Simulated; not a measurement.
One change: `C[CH](C)[GeH]` becomes `BOC(C)C`.

PBE0-D4/def2-TZVP geometries, multiplicity 1. Each molecule was computed in one conformer, which needn't be the lowest.

Scalar relativity is left out up to krypton.

```json
{"property": "HOMO energy (PBE0/def2-TZVPP) / eV", "`C[CH](C)[GeH]`": "-6.16"}
{"property": "size of the dipole moment (PBE/def2-TZVPP) / D", "`C[CH](C)[GeH]`": "1.01"}
{"property": "LUMO energy (PBE0/def2-TZVPP) / eV", "`C[CH](C)[GeH]`": "-2.50"}
{"property": "ideal-gas entropy at 298 K and 1 bar (rigid rotor, harmonic PBE0-D4/def2-TZVP) / J/(mol·K)", "`C[CH](C)[GeH]`": "341"}
{"property": "HOMO–LUMO gap (PBE0/def2-TZVPP) / eV", "`C[CH](C)[GeH]`": "3.65"}
{"property": "HOMO–LUMO gap (ωB97M-V/def2-TZVPP) / eV", "`C[CH](C)[GeH]`": "7.71"}
```

**Question.** Give the same properties after the change, and the shifts. (An estimate is asked.)

**Answer.** Computed: 
```tsv
property	`BOC(C)C`	shift
HOMO energy (PBE0/def2-TZVPP) / eV	-8.47	-2.31
size of the dipole moment (PBE/def2-TZVPP) / D	1.88	0.87
LUMO energy (PBE0/def2-TZVPP) / eV	-0.28	2.22
ideal-gas entropy at 298 K and 1 bar (rigid rotor, harmonic PBE0-D4/def2-TZVP) / J/(mol·K)	330	-11
HOMO–LUMO gap (PBE0/def2-TZVPP) / eV	8.19	4.54
HOMO–LUMO gap (ωB97M-V/def2-TZVPP) / eV	12.38	4.67
```

With PBE0 the HOMO falls by 2.31 eV and the LUMO rises by 2.22 eV, so the gap widens by about 4.53 eV. PBE moves the HOMO by -1.86 eV and ωB97M-V by -2.59 eV. The zero-point energy changes by 56.7 kJ/mol with +6 modes. Dipoles are sizes alone; their direction can turn. Modes under 60 cm⁻¹, often nearly free rotors, make the harmonic entropy too high.

Positive LUMOs are unbound, so they and the gaps depend on the basis.

Wall-clock times of runs on species here (12 to 14 atoms): PBE0-D4/def2-TZVPP single point (2 runs), 2.8 to 2.9 s each; B97M-V/def2-TZVPP single point (2 runs), 7.5 to 8.5 s each; wB97M-V/def2-TZVPP single point (2 runs), 11 s each; PBE0-D4/def2-TZVP relaxation (2 runs), 18 s each; PBE0-D4/def2-TZVP vibrational analysis (2 runs), 2.4 to 2.8 min each. They ran on 4 threads of Arm Neoverse V2 (where recorded). Some hosts were shared, so the times are rough. The program was a development build.
